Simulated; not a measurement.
A set of 12 reactions (ligand exchange), with CCSD(T)/CBS values in kJ/mol:

| reaction | ΔE |
| --- | --- |
| `C=[CH][In]([F])[F]` + `C[SeH]` → `C[Se][In]([F])[F]` + `C=C` | -110.8 |
| `BBC[SiH3]` + `C[O][SnH]([OH])[Cl]` → `C[O][SnH]([Cl])[O][SiH3]` + `BBC` | -94.4 |
| `O[SiH](Cl)Br` + `C[SiH](O)O` → `C[Si@@H](O)O[Si@H](O)Cl` + HBr | -39.9 |
| `S/C=[N]/[GeH2][Cl]` + CH₃OH → `C[O][GeH2][Cl]` + `N=CS` | -13.5 |
| `CSCS[SiH3]` + `[NH2][Sc]([OH])[OH]` → `[NH2][Sc]([OH])[O][SiH3]` + `CSCS` | -55.0 |
| `C/C(O)=[CH]/[GaH2]` + `[OH][SbH2]` → `[GaH2][O][SbH2]` + `C=C(C)O` | -59.9 |
| `F[Si](F)(F)[Si](F)(F)F` + CH₃NH₂ → `CN[Si](F)(F)F` + `F[SiH](F)F` | -113.6 |
| `[CH3][AlH][S]C` + `NBO` → `[CH3][AlH][O]BN` + CH₃SH | -29.4 |
| `O[SiH2][SiH2][GeH3]` + `[SiH3][SiH2]S` → `O[SiH2]S[SiH2][SiH3]` + `[SiH3][GeH3]` | -76.7 |
| `C[BH][Zn][OH]` + CH₃OH → `C[O][Zn][OH]` + `BC` | -34.0 |
| `C#C[SiH2]CO` + H–F → `OC[SiH2]F` + `C#C` | -89.7 |
| `CO[SiH](O)O[SiH2]O` + `O[SiH3]` → `CO[SiH](O)O[SiH3]` + `O[SiH2]O` | 2.7 |

Calculated with an electronic-structure code (gas phase, PBE0-D4/def2-TZVP geometries, no zero-point term in ΔE). CBS: MP2 limit from def2 TZ/QZ plus the TZ coupled-cluster correction, frozen cores. This one scheme is used for every species. Double bonds are as drawn, so ΔE can hold a change between cis and trans. DFT in def2-TZVPP. B3LYP here is the variant with VWN-RPA as its local correlation; programs differ in this. Elements past krypton have def2 core potentials. For Br, Ga, Ge, In, Sb, Sc, Se, Sn outer-core shells are correlated without core-valence functions, which leaves a few kJ/mol of doubt a bond. Scalar relativity is left out up to krypton. One conformer a species, not always the lowest.

Question: Give the mean, mean absolute and largest difference (level minus CCSD(T)/CBS, kJ/mol) for: PBE-D4, r2SCAN-D4, PBE0-D4, ωB97M-V, B2PLYP, r2SCAN, B3LYP, HF/def2-TZVPP, MP2/def2-TZVPP, CCSD/def2-TZVPP, HF/def2-QZVPP, MP2/def2-QZVPP, SCS-MP2/def2-QZVPP, HF/CBS(def2). (An estimate is asked.)

Answer: The calculation gave: 
```tsv
level	mean	mean absolute	largest
PBE-D4	10.9	10.9	28.1
r2SCAN-D4	1.8	2.7	6.6
PBE0-D4	7.2	7.4	15.3
ωB97M-V	0.3	2.9	7.9
B2PLYP	-2.4	3.4	-7.9
r2SCAN	1.7	3.0	6.3
B3LYP	-1.3	5.7	-11.8
HF/def2-TZVPP	-14.1	14.2	-30.7
MP2/def2-TZVPP	-0.6	3.0	-7.7
CCSD/def2-TZVPP	-2.7	4.5	-8.2
HF/def2-QZVPP	-15.5	15.6	-33.5
MP2/def2-QZVPP	-0.8	3.0	-8.5
SCS-MP2/def2-QZVPP	-4.0	4.4	-9.1
HF/CBS(def2)	-15.7	15.7	-33.9
```

The largest T1 diagnostic in the set is 0.017, for `C[O][Zn][OH]` (customary mark 0.02).

CCSD(T)/CBS is a level of theory with its own doubt, and the functionals carry their triple-zeta basis error, so these figures describe this set and don't rank the functionals.

Wall times of runs on species here (2 to 15 atoms): PBE-D4/def2-TZVPP single point (47 runs), 0.2 to 12 s each on 2 to 4 threads, plus one NVIDIA H100 GPU for 5 of the runs; B97M-V/def2-TZVPP single point (37 runs), 0.45 to 16 s each on 2 to 4 threads, plus one NVIDIA H100 GPU for one of the runs; MP2/def2-QZVPP single point (36 runs), 3.6 to 45 s each on 2 to 4 threads, plus one NVIDIA H100 GPU for 7 of the runs; PBE0-D4/def2-TZVP vibrational analysis (37 runs), 1.2 s to 4.1 min each on 2 to 4 threads, plus one NVIDIA H100 GPU for 2 of the runs. They ran on various AMD EPYC, Arm Neoverse and Intel Xeon processors (where recorded). Some hosts and some GPUs were shared with other jobs. The program was a development build.
